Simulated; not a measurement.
The numbers below are computed, except where a source is named.
Lr V, 99 electrons, occupied as [Rn] 5f13. Code: a radial shooting solver on a logarithmic mesh with Libxc functionals. Model: Dirac Kohn-Sham, BLYP, spin-unpolarised, spherical densities, finite nucleus; open shells fill j = l - 1/2 first; Fermi nuclear charge, rms radius 5.95 fm (estimated from 0.836 A^(1/3) + 0.57 fm).

Normalised radial functions P(r) = r R(r) (large component), r in bohr:

r	5d5/2
0.001354	0.0001
0.001806	0.0001
0.002428	0.0003
0.003239	0.0008
0.004354	0.0017
0.005807	0.0038
0.007808	0.0084
0.01041	0.0178
0.014	0.0373
0.01867	0.0735
0.02511	0.1401
0.03349	0.2437
0.04502	0.3882
0.06005	0.5277
0.08073	0.5693
0.1077	0.3761
0.1448	-0.1124
0.1931	-0.6476
0.2596	-0.7622
0.3462	-0.1495
0.4655	0.8457
0.6209	1.3828
0.8347	1.1584
1.113	0.6075
1.497	0.1959
1.996	0.0389
2.684	0.0038
3.58	0.0002
4.813	0.0000

5d5/2: eigenvalue -194.18 eV, 2 radial nodes at r = 0.137, 0.362 bohr, <r> = 0.713 bohr, 90 % of the charge inside 1.03 bohr.

Time and hardware: the calculation behind this took 0.17 s on one thread (processor not recorded).
